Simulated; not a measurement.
Two members of one family (Series CuX(CO)), computed with an electronic-structure code in the gas phase. The two geometries come from different levels. Binding counts from free atoms in the multiplicity of their measured ground term, without zero-point energy. Names give formal oxidation states. A dash marks a value that wasn't run or was left out as unsound. The structures are stationary points that may keep the symmetry of their start. Remarks come from the PBE and PBE0 runs and from stability tests at other levels; not every state was tested. A HOMO above zero means that the electron is unbound at that level and held by the basis, or that self-interaction error raises the level; the energy of removing that electron tells which.

First: Cu(CO)(CN) (singlet, charge 0, PBE0-D4/def2-SVP geometry).

| atom | x (Å) | y (Å) | z (Å) |
| --- | --- | --- | --- |
| Cu1 | 0.003 | -0.019 | 0.015 |
| C2 | -0.888 | -1.201 | 1.110 |
| O3 | -1.445 | -1.919 | 1.776 |
| C4 | 0.890 | 1.193 | -1.102 |
| N5 | 1.441 | 1.946 | -1.799 |

| level | HOMO (eV) | LUMO (eV) | gap (eV) | vertical EA (eV) | binding per atom (eV) |
| --- | --- | --- | --- | --- | --- |
| PBE-D4/def2-SVP | -6.83 | -3.82 | 3.02 | – | 5.42 |
| BLYP-D4/def2-TZVP | -7.11 | -3.90 | 3.21 | – | 5.11 |
| r2SCAN-D4/def2-TZVP | -7.38 | -3.86 | 3.52 | – | 5.00 |
| r2SCAN-D4/def2-TZVPD | -7.40 | -3.90 | 3.50 | 1.09 | 5.00 |
| PBE0-D4/def2-TZVPD | -8.59 | -3.13 | 5.46 | 1.05 | 4.94 |

Metal–donor distances: 2 × C 1.84 to 1.87 Å. Remarks: HOMO above zero (-1 doublet).

Second: Cu(CO)(NH2) (singlet, charge 0, B3LYP-D4/def2-SVP geometry).

```xyz
6

Cu   -0.264   -0.112    0.101
C    -1.834   -0.343    0.959
O    -2.817   -0.445    1.523
N     1.300    0.122   -0.752
H     1.413    0.759   -1.536
H     2.202    0.019   -0.294
```

Estimate the same table for the second.


```tsv
level	HOMO (eV)	LUMO (eV)	gap (eV)	vertical EA (eV)	binding per atom (eV)
PBE-D4/def2-SVP	-4.36	-2.58	1.79	–	4.18
BLYP-D4/def2-TZVP	-4.69	-2.77	1.92	–	4.00
r2SCAN-D4/def2-TZVP	-4.99	-2.74	2.25	–	3.94
r2SCAN-D4/def2-TZVPD	-5.15	-2.86	2.29	0.14	3.95
PBE0-D4/def2-TZVPD	-5.95	-2.15	3.80	0.16	3.85
```

Metal–donor distances: 1 × C 1.80 Å, 1 × N 1.80 Å. Remarks: HOMO above zero (-1 doublet).

Cost: 22 timed runs behind this (inputs of 5 to 6 atoms) needed 0.6 to 43 s of wall time each (median 2.9 s), on 4 threads of AMD EPYC 7B13 or Arm Neoverse V2. Among them: PBE-D4/def2-SVP single point (2 runs, 5 to 6 atoms), 0.6 to 0.7 s each; BLYP-D4/def2-TZVP single point (2 runs, 5 to 6 atoms), 1.2 to 1.4 s each; PBE0-D4/def2-SVP relaxation (5 atoms), 5 s; r2SCAN-D4/def2-TZVPD single point (4 runs, 5 to 6 atoms), 2.4 to 43 s each; r2SCAN-D4/def2-TZVP single point (6 runs, 5 to 6 atoms), 1.9 to 34 s each; B3LYP-D4/def2-SVP relaxation (6 atoms), 17 s. This isn't a like-for-like benchmark. The hosts were shared, so the times are rough. The program was a development build.
